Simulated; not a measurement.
Results of a calculation; reference values are marked as such.
Problem. Mean orbital radii <r> (bohr) of the radon ion Rn8+, [Xe] 4f14 5d10, of relativity; Dirac values are averaged over j with weights 2j + 1. Spin-unpolarised spherical Kohn-Sham, LDA (Slater exchange, Perdew-Wang correlation), point nucleus unless stated (finite: rms radius 5.6915 fm), a radial shooting solver on a logarithmic mesh with Libxc functionals. A level marked "c x" has the speed of light scaled by that factor and shares open shells by 2j + 1; other Dirac levels either fill j = l - 1/2 first or share by 2j + 1.

| shell | non-rel. |
|---|---|
| 3s | 0.1850 |
| 3p | 0.1758 |
| 3d | 0.1528 |
| 4s | 0.4005 |
| 4p | 0.4016 |
| 4d | 0.4018 |
| 4f | 0.3989 |
| 5s | 0.8548 |
| 5p | 0.9010 |
| 5d | 1.032 |
| 6s (empty) | 1.758 |
| 6p (empty) | 1.896 |

Give the values at the level "Dirac, 2j+1 shares".

Solution. 
shell       Dirac, 2j+1 shares  change of magnitude (%)
3s                      0.1626                   -12.12
3p                      0.1647                    -6.29
3d                      0.1506                    -1.41
4s                      0.3566                   -10.98
4p                      0.3799                    -5.39
4d                      0.3990                    -0.69
4f                      0.4072                    +2.07
5s                      0.7661                   -10.37
5p                      0.8601                    -4.53
5d                       1.039                    +0.74
6s (empty)               1.607                    -8.57
6p (empty)               1.830                    -3.50

Timing: of two timed runs behind this, the shorter needed 0.12 s of wall time and the longer 0.17 s, on one thread (processor not recorded).
